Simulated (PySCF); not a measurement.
**Nuclear repulsion and electron count by hand**

System: C2HO (SMILES [CH-]=C=O), charge -1, singlet, geometry from GFN2-xTB. Level: PySCF with MP2/def2-SVPD. Sums are taken with unrounded values, so a last digit can differ.

Coordinates (Å):

```
atom         x         y         z
----  --------  --------  --------
C1     0.01788  -0.12689  -1.22756
C2     0.01204  -0.07903  -0.00461
H3     0.10093  -0.67882  -2.12909
O4    -0.03506   0.23929   1.19026
```

**Question.** Work out the nuclear repulsion energy and the numbers of alpha and beta electrons.

**Answer.** In atomic units each pair adds Z_i Z_j / r_ij, with r in bohr (1 bohr = 0.529177 Å).
| pair | r (Å) | r (bohr) | Z_i Z_j | term (Eh) |
|---|---|---|---|---|
| C1-C2 | 1.2239 | 2.3128 | 36 | 15.5654 |
| C1-H3 | 1.0603 | 2.0037 | 6 | 2.9944 |
| C1-O4 | 2.4460 | 4.6222 | 48 | 10.3847 |
| C2-H3 | 2.2093 | 4.1750 | 6 | 1.4371 |
| C2-O4 | 1.2374 | 2.3384 | 48 | 20.5265 |
| H3-O4 | 3.4467 | 6.5133 | 8 | 1.2283 |
The sum is 52.1364 Eh; PySCF gives 52.1364 Eh. The atomic numbers add up to 21, so at charge -1 there are 22 electrons; multiplicity 1 means 0 unpaired, so 11 alpha and 11 beta.
